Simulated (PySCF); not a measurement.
# Correlation energy of Xe³⁺ (xenon, charge +3)

[Kr] 4d10 5s2 5p3, high-spin 4S determinant. All numbers are calculated (PySCF 2.14, scalar relativity by spin-free X2C-1e, in aug-cc-pwCVTZ-DK3 (10s9p7d4f1g, 109 functions)). Frozen: [Ar] 3d10; 23 electrons correlated.

```
  level  correlation energy (mhartree)
   CCSD                        -770.37
    (T)                         -15.53
CCSD(T)                        -785.90
```

Diagnostics: T1 = 0.0040, D1 = 0.0159, largest double amplitude 0.038.

Cost of the coupled-cluster step: 290 s of wall time on 1 thread of Neoverse-V1 (shared host), for 23 correlated electrons.

Iterations:

```
CC2 = 0
CCSD nocc = (np.int64(13), np.int64(10)), nmo = (95, 95)
frozen orbitals [[0, 1, 2, 3, 4, 5, 6, 7, 8, 9, 10, 11, 12, 13], [0, 1, 2, 3, 4, 5, 6, 7, 8, 9, 10, 11, 12, 13]]
max_cycle = 100
direct = 0
conv_tol = 1e-08
conv_tol_normt = 1e-06
diis_space = 8
diis_start_cycle = 0
Init t2, MP2 energy = -0.815191050592597
Init E_corr(UCCSD) = -0.815191050646696
cycle = 1  E_corr(UCCSD) = -0.756947494195479  dE = 0.0582435565  norm(t1,t2) = 0.0488856
cycle = 2  E_corr(UCCSD) = -0.771420765235941  dE = -0.014473271  norm(t1,t2) = 0.00907358
cycle = 3  E_corr(UCCSD) = -0.770036725141397  dE = 0.00138404009  norm(t1,t2) = 0.00207669
cycle = 4  E_corr(UCCSD) = -0.770381625565862  dE = -0.000344900424  norm(t1,t2) = 0.000573743
cycle = 5  E_corr(UCCSD) = -0.77037635243121  dE = 5.27313465e-06  norm(t1,t2) = 5.55154e-05
cycle = 6  E_corr(UCCSD) = -0.770373637971681  dE = 2.71445953e-06  norm(t1,t2) = 8.27289e-06
cycle = 7  E_corr(UCCSD) = -0.770374107945297  dE = -4.69973616e-07  norm(t1,t2) = 1.37078e-06
cycle = 8  E_corr(UCCSD) = -0.770374181889227  dE = -7.394393e-08  norm(t1,t2) = 1.36532e-07
cycle = 9  E_corr(UCCSD) = -0.770374177937719  dE = 3.95150845e-09  norm(t1,t2) = 2.62375e-08
UCCSD converged
E(UCCSD) = -7441.73493801182  E_corr = -0.7703741779377188
UCCSD(T) correction = -0.0155275644985277
```
